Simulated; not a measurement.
`C#C[O][GeH2][CH3]` and `C#C[O][GeH2][SiH3]` differ in one atom or group.

PBE0-D4/def2-TZVP geometries, multiplicity 1. Each molecule was computed in one conformer, which needn't be the lowest.

Scalar relativity is left out up to krypton.

| property | `C#C[O][GeH2][CH3]` |
| --- | --- |
| LUMO energy (ωB97M-V/def2-TZVPP) / eV | 1.83 |
| LUMO energy (PBE/def2-TZVPP) / eV | -0.93 |
| HOMO energy (PBE/def2-TZVPP) / eV | -5.52 |
| HOMO–LUMO gap (PBE0/def2-TZVPP) / eV | 6.77 |
| size of the dipole moment (ωB97M-V/def2-TZVPP) / D | 3.10 |
| LUMO energy (PBE0/def2-TZVPP) / eV | -0.01 |

**Question.** What does the change do to each property? (Estimate.)

**Answer.** The calculation gave: 
| property | `C#C[O][GeH2][SiH3]` | shift |
| --- | --- | --- |
| LUMO energy (ωB97M-V/def2-TZVPP) / eV | 1.03 | -0.80 |
| LUMO energy (PBE/def2-TZVPP) / eV | -1.72 | -0.79 |
| HOMO energy (PBE/def2-TZVPP) / eV | -5.60 | -0.08 |
| HOMO–LUMO gap (PBE0/def2-TZVPP) / eV | 6.02 | -0.75 |
| size of the dipole moment (ωB97M-V/def2-TZVPP) / D | 2.66 | -0.44 |
| LUMO energy (PBE0/def2-TZVPP) / eV | -0.85 | -0.84 |

With PBE0 the HOMO falls by 0.08 eV and the LUMO falls by 0.84 eV, so the gap narrows by about 0.76 eV. PBE moves the HOMO by -0.08 eV and ωB97M-V by -0.08 eV. Dipoles are sizes alone; their direction can turn.

Positive LUMOs are unbound, so they and the gaps depend on the basis.

Wall-clock times of runs on species here (11 atoms): PBE0-D4/def2-TZVPP single point (2 runs), 2.8 to 4.6 s each; B97M-V/def2-TZVPP single point, 12 s; PBE0-D4/def2-TZVP relaxation (2 runs), 26 to 33 s each; PBE0-D4/def2-TZVP vibrational analysis, 4 min. They ran on 4 threads of Arm Neoverse V1 or Arm Neoverse V2 (where recorded). Some hosts were shared, so the times are rough. The program was a development build.
